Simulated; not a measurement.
Results of a calculation; reference values are marked as such.
Os II, configuration [Xe] 4f14 5d6 6s1 (the NIST ground configuration). Level of theory: scalar-relativistic Kohn-Sham, LDA (Slater exchange, Perdew-Wang correlation), spin-polarised, spherical densities, finite nucleus; open shells are filled with parallel spins first (spin-orbit coupling, left out, can overturn this in heavy ions); Fermi nuclear charge, rms radius 5.4126 fm (a radial shooting solver on a logarithmic mesh with Libxc functionals).

Normalised radial functions P(r) = r R(r), r in bohr:

```
   r/bohr * 5d up (the largest magnitude, 0.801, reaches the edge; | marks zero)
0.0009044                             *
 0.001236                             *
 0.001674                             *
 0.002288                             *
 0.003125                             *
 0.004269                             *
 0.005786                             *
 0.007905                             *
   0.0108                             *
  0.01475                             *
  0.01999                             |*
  0.02732                             |*
  0.03732                             | *
  0.05098                             |   *
   0.0691                             |     *
  0.09439                             |       *
    0.129                             |       *
   0.1762                             |   *
   0.2388                        *    |
   0.3262                 *           |
   0.4456                  *          |
   0.6088                             |*
   0.8317                             |               *
    1.127                             |                         *
     1.54                             |                          *
    2.104                             |                    *
    2.874                             |           *
    3.895                             |    *
    5.321                             |*
     7.27                             *
    9.932                             *
```

5d up: eigenvalue -15.355 eV, 2 radial nodes at r = 0.204, 0.602 bohr, <r> = 1.75 bohr, 90 % of the charge inside 2.72 bohr.

Run time: the run behind this needed 0.32 s of wall time on one thread (processor not recorded).
